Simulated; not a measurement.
Species: Cr+. Configuration: [Ar] 3d5. All-electron calculation, non-relativistic Kohn-Sham, PW91, spin-polarised, spherical densities, point nucleus; open shells are filled with parallel spins first. Program: a radial shooting solver on a logarithmic mesh with Libxc functionals.

Radial electron density D(r) = 4 pi r^2 rho(r):

```
   r/bohr * D(r) (the largest magnitude, 31.3, reaches the edge; | marks zero)
 0.002752 |*
 0.003583 | *
 0.004703 |   *
 0.006173 |     *
 0.008039 |        *
  0.01055 |             *
  0.01385 |                   *
  0.01803 |                           *
  0.02367 |                                    *
  0.03107 |                                            *
  0.04046 |                                                 *
   0.0531 |                                                *
  0.06915 |                                           *
  0.09076 |                                      *
   0.1191 |                                       *
   0.1551 |                                                *
   0.2036 |                                                      *
   0.2673 |                                               *
    0.348 |                              *
   0.4568 |                  *
   0.5996 |                   *
   0.7807 |                       *
    1.025 |                  *
    1.345 |          *
    1.752 |    *
    2.299 | *
    3.018 |*
    3.929 *
    5.158 *
     6.77 *
```

D(r) has 3 maxima, at r = 0.0449, 0.205, 0.787 bohr, and minima at 0.0991, 0.503 bohr, inside which lie 2.13, 10.59 electrons.

Time and hardware: the calculation behind this took 0.22 s of wall time on one thread (processor not recorded).
